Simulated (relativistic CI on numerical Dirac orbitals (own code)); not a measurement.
**Electric-dipole transitions in Fm XX**

Computed by Dirac-Coulomb-Breit CI, separate exchange-only KLI orbitals for each configuration, model QED (radiative potential, 1s self-energy scaled to tabulated hydrogen-like ionisation energies), unscaled Slater integrals (own radial code, finite nucleus).

Configuration list (outside the closed core [Xe] 4f14): 5d10 5f 6s2, 5d10 5f2 6s, 5d10 6s2 6p, 5d10 5f 6s 6p, 5d10 6s 6p2, 5d10 5f 6s 6d, 5d10 6s2 5g, 5d9 5f2 6s2, 5d10 6s2 6d, 5d10 5f 6s 6f, 5d10 5f2 6d, 5d10 5f 6p 6d, 5d10 6s2 7s, 5d10 5f2 5g, 5d10 5f 6s 6g, 5d10 6s2 6f, 5d10 6s 6p 6f, 5d10 5f 6s 5g, 5d10 6s 6d2, 5d10 5f 5g 6p, 5d10 5f 6s 7s, 5d10 6s2 7p, 5d9 5f 6s2 5g, 5d10 5f3, 5d9 5f4, 5d10 5f 6p2, 5d10 6p3, 5d10 5g 6p2, 5d9 5f2 6p2, 5d10 5f2 6p, 5d9 5f3 6p, 5d10 6s 6p 6d, 5d10 6p2 6d, 5d10 6p 6d2, 5d10 6s 5g 6p, 5d10 5g 6p 6d. Double excitations out of closed p, d and f shells are left out; levels of such configurations are missing from the list, as are those of other unlisted configurations, and high levels can miss mixing partners. Some configurations lack a partner that the ground configuration has and come out too high, among them 5d10 6s2 7s, 5d10 6s2 6f, 5d10 6s2 7p, 5d9 5f 6s2 5g.

| λ vac (Å) | Lower | Upper | A (s⁻¹) | E lower (eV) | E upper (eV) |
| --- | --- | --- | --- | --- | --- |
| 93.014 | 5d10 5f 6s2 2F°_7/2 [2] | 5d10 6s2 5g 2G_9/2 [257] | 1.26e+11 | 3.150 | 136.447 |
| 125.47 | 5d10 5f 6s2 2F°_7/2 [2] | 5d10 6s2 6d 2D_5/2 [180] | 9.18e+10 | 3.150 | 101.966 |
| 126.65 | 5d10 5f2 6s 4H_13/2 [13] | 5d10 5f 6s 6d 4G°_11/2 [212] | 1.20e+11 | 23.248 | 121.146 |
| 127.43 | 5d10 5f2 6s 2I_13/2 [21] | 5d10 5f 6s 6d 2H°_11/2 [222] | 1.59e+11 | 26.742 | 124.039 |
| 128.51 | 5d10 5f2 6s 4H_9/2 [5] | 5d10 5f 6s 6d 4G°_7/2 [196] | 1.36e+11 | 19.076 | 115.551 |
| 128.95 | 5d10 5f2 6s 4H_7/2 [4] | 5d10 5f 6s 6d 4G°_5/2 [190] | 1.33e+11 | 18.257 | 114.407 |
| 144.20 | 5d10 6s2 6p 2P°_1/2 [3] | 5d10 6s2 6d 2D_3/2 [170] | 3.40e+11 | 11.701 | 97.679 |
| 145.95 | 5d10 5f 6s 6p 4G_7/2 [28] | 5d10 5f 6s 6d 4H°_9/2 [194] | 2.22e+11 | 30.502 | 115.454 |
| 146.94 | 5d10 5f 6s 6p 4G_9/2 [33] | 5d10 5f 6s 6d 4H°_11/2 [203] | 1.96e+11 | 34.310 | 118.686 |
| 177.78 | 5d10 6s2 6p 2P°_1/2 [3] | 5d10 6s 6p2 2P_1/2 [124] | 1.99e+11 | 11.701 | 81.441 |
| 179.96 | 5d10 6s2 6p 2P°_1/2 [3] | 5d10 6s 6p2 2D_3/2 [123] | 8.90e+10 | 11.701 | 80.596 |
| 181.62 | 5d10 5f2 6s 4H_7/2 [4] | 5d10 5f2 6p 4G°_5/2 [128] | 8.12e+10 | 18.257 | 86.522 |
| 183.74 | 5d10 5f2 6s 4H_13/2 [13] | 5d10 5f2 6p 2I°_13/2 [146] | 4.19e+10 | 23.248 | 90.725 |
| 184.06 | 5d10 5f2 6s 2I_13/2 [21] | 5d10 5f2 6p 2K°_15/2 [163] | 7.54e+10 | 26.742 | 94.102 |
| 184.44 | 5d10 5f2 6s 4F_5/2 [7] | 5d10 5f2 6p 4G°_7/2 [131] | 5.02e+10 | 20.313 | 87.534 |
| 184.73 | 5d10 5f 6s2 2F°_7/2 [2] | 5d10 5f 6s 6p 2D_5/2 [119] | 1.04e+11 | 3.150 | 70.266 |
| 185.13 | 5d10 5f2 6s 4H_13/2 [13] | 5d10 5f2 6p 4I°_15/2 [144] | 7.81e+10 | 23.248 | 90.220 |
| 185.15 | 5d10 5f2 6s 4H_9/2 [5] | 5d10 5f2 6p 4I°_11/2 [127] | 6.96e+10 | 19.076 | 86.041 |
| 185.38 | 5d10 5f2 6s 4H_11/2 [8] | 5d10 5f2 6p 4I°_13/2 [135] | 7.09e+10 | 21.358 | 88.238 |
| 185.78 | 5d10 5f2 6s 4H_7/2 [4] | 5d10 5f2 6p 4H°_9/2 [126] | 3.28e+10 | 18.257 | 84.993 |
| 185.85 | 5d10 5f 6s2 2F°_5/2 [1] | 5d10 5f 6s 6p 2D_3/2 [112] | 6.50e+10 | 0.000 | 66.714 |
| 186.01 | 5d10 5f2 6s 2G_9/2 [19] | 5d10 5f2 6p 2H°_11/2 [153] | 7.50e+10 | 25.506 | 92.161 |
| 186.06 | 5d10 5f2 6s 4H_7/2 [4] | 5d10 5f2 6p 4H°_7/2 [125] | 4.98e+10 | 18.257 | 84.894 |
| 186.23 | 5d10 5f 6s2 2F°_5/2 [1] | 5d10 5f 6s 6p 2G_7/2 [111] | 1.06e+11 | 0.000 | 66.577 |
| 186.57 | 5d10 5f 6s2 2F°_7/2 [2] | 5d10 5f 6s 6p 2G_9/2 [118] | 1.09e+11 | 3.150 | 69.606 |
| 187.74 | 5d10 5f2 6s 2H_9/2 [11] | 5d10 5f2 6p 4G°_11/2 [136] | 4.78e+10 | 22.889 | 88.929 |
| 187.99 | 5d10 5f2 6s 2G_9/2 [9] | 5d10 5f2 6p 2H°_11/2 [134] | 4.56e+10 | 21.874 | 87.827 |
| 188.09 | 5d10 5f2 6s 4H_9/2 [5] | 5d10 5f2 6p 4H°_9/2 [126] | 4.43e+10 | 19.076 | 84.993 |
| 188.57 | 5d10 5f 6s2 2F°_7/2 [2] | 5d10 5f 6s 6p 2F_7/2 [117] | 9.89e+10 | 3.150 | 68.900 |
| 191.05 | 5d10 5f 6s2 2F°_5/2 [1] | 5d10 5f 6s 6p 2F_5/2 [107] | 6.35e+10 | 0.000 | 64.898 |

Terms are leading LS components. Brackets give the number of a level in order of energy, since labels repeat. The list gives strong lines, with weight on those to low levels, without lines whose two gauges differ by over a factor of 2.5, among the lowest 400 of 6358 levels, so that lines to higher ones, which can be the strongest, are missing. Levels whose partners in the same complex of configurations lie outside the list can be far off, and so can their lines. Rates are taken at the computed energies, electric ones in the length gauge.

At this charge transitions that keep the count of f electrons are usually good to a few per cent. Terms inside the open d or f shell come out 10 to 20 % too wide with unscaled integrals. Levels that differ in their count of f electrons can be misplaced by several ten thousand cm⁻¹, since the correlation energy of f electrons is missing or only estimated; rates across such gaps can be off by orders of magnitude.

LS names give the leading component of a level, which can be under half, so a name can repeat, a term be missing and a line seem to break the LS rules.

Run time: the calculation behind this took 12 s on one thread of Arm Neoverse V1. The host was shared with other jobs.
